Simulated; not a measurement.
Results of a calculation; reference values are marked as such.
Mo, configuration [Kr] 4d5 5s1. Code: a radial shooting solver on a logarithmic mesh with Libxc functionals. Model: Dirac Kohn-Sham, HCTH/407, spin-unpolarised, spherical densities, finite nucleus; open shells fill j = l - 1/2 first; Fermi nuclear charge, rms radius 4.4091 fm.

Radial electron density D(r) = 4 pi r^2 rho(r):

r (bohr)  D(r) (e/bohr)
0.002579          4.430
0.003496          7.318
0.004738          11.76
0.006472          18.42
0.008772          27.11
0.01189           37.32
0.01611           47.02
0.02201           53.00
0.02983           52.32
0.04043           47.22
0.05523           45.86
0.07485           54.73
0.1014            65.09
0.1375            59.92
0.1878            43.95
0.2546            43.34
0.345             50.17
0.4713            36.28
0.6388            16.20
0.8657            11.40
1.173             10.99
1.603             6.363
2.172             2.677
2.944             1.164
4.022            0.4720
5.451            0.1494
7.387           0.02843
10.01          0.001779

D(r) has 4 maxima, at r = 0.0248, 0.109, 0.340, 1.01 bohr, and minima at 0.0498, 0.219, 0.838 bohr, inside which lie 2.05, 11.08, 29.25 electrons.

Cost: the run behind this took 0.21 s of wall time on one thread (processor not recorded).
